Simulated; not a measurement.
Total energies of La(3-CNacac)3 (C18H18LaN3O6) from the program at PBE0-D4/def2-TZVP, gas phase (1 Eh = 27.2114 eV = 2625.5 kJ/mol). The reference geometry is relaxed at PBE-D4/def2-SVP.

```
            state                    geometry  energy (Eh)
 charge 0 singlet                   reference  -1343.25540
 charge 1 doublet                   reference  -1342.94860
 charge 1 doublet  relaxed at PBE-D4/def2-SVP  -1342.94970
charge -1 doublet                   reference  -1343.29770
```

In the def2 sets La takes a core potential; there is no spin–orbit coupling. Single mean-field runs in def2-TZVP are fitted with def2-universal-jkfit.

Task: Work out the vertical ionisation energy to the doublet.

Result: E(charge 1 doublet) − E(charge 0 singlet) = -1342.94860 − (-1343.25540) = 0.30680 Eh = 8.35 eV. For comparison, −ε of the highest occupied level is 7.24 eV at this level, 1.11 eV less.

Task: Work out the vertical electron affinity, to the doublet.

Result: E(charge 0 singlet) − E(charge -1 doublet) = -1343.25540 − (-1343.29770) = 0.04230 Eh = 1.15 eV. The basis lacks diffuse functions, which makes affinities too small.

Task: Give the fundamental gap IE − EA, the Mulliken electronegativity (IE + EA)/2 and the hardness (IE − EA)/2.

Result: From the values in Eh: IE − EA = 0.30680 − 0.04230 = 0.26450 Eh = 7.20 eV; (IE + EA)/2 = 4.75 eV; (IE − EA)/2 = 3.60 eV. The HOMO–LUMO gap of the same run is 5.05 eV, 2.15 eV smaller than the fundamental gap.

Task: How much does the charge 1 doublet relax, and what is the adiabatic ionisation energy?

Result: Relaxation: -1342.94860 − (-1342.94970) = 0.00110 Eh = 0.03 eV. Adiabatic ionisation energy: 0.30570 Eh = 8.32 eV, without zero-point energy.

Run times: 4 timed runs behind this (PBE0-D4/def2-TZVP single point; inputs of 46 atoms) took 8.5 to 58 s of wall time each, on one NVIDIA H100 GPU, with 2 threads of AMD EPYC 7R13. Launch command: `dft run in.yaml --threads 2 --pin off --events-out ev --progress --plain --max-ram 32768MiB --backend cuda --devices 0, --max-vram 18GiB`. The hosts and some GPUs were shared with other jobs. The program was a development build.
